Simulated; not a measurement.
The numbers below are computed, except where a source is named.
Species: the molybdenum ion Mo33+. Configuration: 1s1.5 2s2 2p5 3s0.5 (fractional occupations, a model configuration). Level of theory: non-relativistic Kohn-Sham, exchange-only r2SCAN, spin-polarised, spherical densities, point nucleus; open shells are filled with parallel spins first (spin-orbit coupling, left out, can overturn this in heavy ions); meta-GGA in the generalised Kohn-Sham scheme; relativity is left out, which matters for an element this heavy (a radial shooting solver on a logarithmic mesh with Libxc functionals).

Radial electron density D(r) = 4 pi r^2 rho(r):

```
   r/bohr * D(r) (the largest magnitude, 51.1, reaches the edge; | marks zero)
  0.00134 |*
 0.001663 |*
 0.002064 | *
 0.002582 |  *
 0.003205 |   *
 0.003977 |     *
 0.004936 |        *
 0.006176 |           *
 0.007665 |                *
 0.009513 |                     *
   0.0119 |                           *
  0.01477 |                                 *
  0.01833 |                                       *
  0.02293 |                                          *
  0.02846 |                                          *
  0.03533 |                                       *
  0.04384 |                                    *
  0.05485 |                                   *
  0.06808 |                                        *
  0.08449 |                                                *
   0.1057 |                                                      *
   0.1312 |                                                   *
   0.1628 |                                     *
   0.2037 |                    *
   0.2528 |        *
   0.3138 |   *
   0.3894 | *
   0.4872 |*
   0.6046 *
   0.7504 *
   0.9388 *
```

D(r) has 2 maxima, at r = 0.0257, 0.111 bohr, and minima at 0.0506 bohr, inside which lie 1.54 electrons.

The run behind this took 0.07 s of wall time on one thread (processor not recorded).
